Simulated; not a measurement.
Values are calculated unless marked as measured or tabulated.
Tc I, configuration [Kr] 4d5 5s2. Code: a radial shooting solver on a logarithmic mesh with Libxc functionals. Model: non-relativistic Kohn-Sham, TPSS, spin-polarised, spherical densities, point nucleus; open shells are filled with parallel spins first (spin-orbit coupling, left out, can overturn this in heavy ions); meta-GGA in the generalised Kohn-Sham scheme; relativity is left out, which matters for an element this heavy.

Unscreened Slater integrals over Kohn-Sham orbitals (cm^-1). They are taken over the spin-up orbitals. Empty in this configuration: 5p.

| integral | value |
|---|---|
| F0(5s,5s) | 59946 |
| F0(5s,4d) | 73270 |
| G2(5s,4d) | 13189 |
| F0(5s,4p) | 76370 |
| G1(5s,4p) | 4544.4 |
| F0(5s,4s) | 76939 |
| G0(5s,4s) | 2997.4 |
| F0(5s,5p) | 49745 |
| G1(5s,5p) | 30209 |
| F0(4d,4d) | 120400 |
| F2(4d,4d) | 59284 |
| F4(4d,4d) | 38406 |
| F0(4d,4p) | 138410 |
| F2(4d,4p) | 66897 |
| G1(4d,4p) | 83229 |
| G3(4d,4p) | 50608 |
| F0(4d,4s) | 142320 |
| G2(4d,4s) | 60562 |
| F0(4d,5p) | 56020 |
| F2(4d,5p) | 14348 |
| G1(4d,5p) | 6584.4 |
| G3(4d,5p) | 5093.9 |
| F0(4p,4p) | 166380 |
| F2(4p,4p) | 87632 |
| F0(4p,4s) | 173180 |
| G1(4p,4s) | 118250 |
| F0(4p,5p) | 57422 |
| F2(4p,5p) | 9723.7 |
| G0(4p,5p) | 1741.0 |
| G2(4p,5p) | 2197.1 |
| F0(4s,4s) | 180950 |
| F0(4s,5p) | 57697 |
| G1(4s,5p) | 2373.5 |
| F0(5p,5p) | 43557 |
| F2(5p,5p) | 22451 |

Derived for the open shells (J is the average intra-shell exchange parameter used in DFT+U). 4d: Racah B = F2/49 - 5 F4/441 = 774.4 cm^-1, C = 35 F4/441 = 3048 cm^-1, C/B = 3.94, F4/F2 = 0.648, J = (F2 + F4)/14 = 6978 cm^-1.

Time and hardware: the calculation behind this took 0.25 s (wall time) on one thread (processor not recorded).
